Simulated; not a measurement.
Species: As I. Configuration: [Ar] 3d10 4s2 4p3. All-electron calculation, non-relativistic Kohn-Sham, exchange-only LDA, spin-polarised, spherical densities, point nucleus; open shells are filled with parallel spins first. Program: a radial shooting solver on a logarithmic mesh with Libxc functionals.

Unscreened Slater integrals over Kohn-Sham orbitals (eV). They are taken over the spin-up orbitals.

\begin{tabular}{lr}
integral & value \\ \hline
F0(4p,4p) & 9.6525 \\
F2(4p,4p) & 4.9112 \\
F0(4p,4s) & 10.775 \\
G1(4p,4s) & 6.8753 \\
F0(4p,3d) & 12.827 \\
F2(4p,3d) & 2.3077 \\
G1(4p,3d) & 0.79964 \\
G3(4p,3d) & 0.70123 \\
F0(4p,3p) & 12.898 \\
F2(4p,3p) & 2.0737 \\
G0(4p,3p) & 0.48483 \\
G2(4p,3p) & 0.55279 \\
F0(4s,4s) & 12.409 \\
F0(4s,3d) & 15.967 \\
G2(4s,3d) & 1.3708 \\
F0(4s,3p) & 16.095 \\
G1(4s,3p) & 0.95697 \\
F0(3d,3d) & 37.011 \\
F2(3d,3d) & 17.374 \\
F4(3d,3d) & 10.859 \\
F0(3d,3p) & 38.026 \\
F2(3d,3p) & 18.072 \\
G1(3d,3p) & 22.020 \\
G3(3d,3p) & 13.524 \\
F0(3p,3p) & 39.438 \\
F2(3p,3p) & 19.717 \\
\end{tabular}

Derived for the open shells (J is the average intra-shell exchange parameter used in DFT+U). 4p: J = F2/5 = 0.9822 eV.

Time and hardware: the calculation behind this took 0.18 s (wall time) on one thread (processor not recorded).
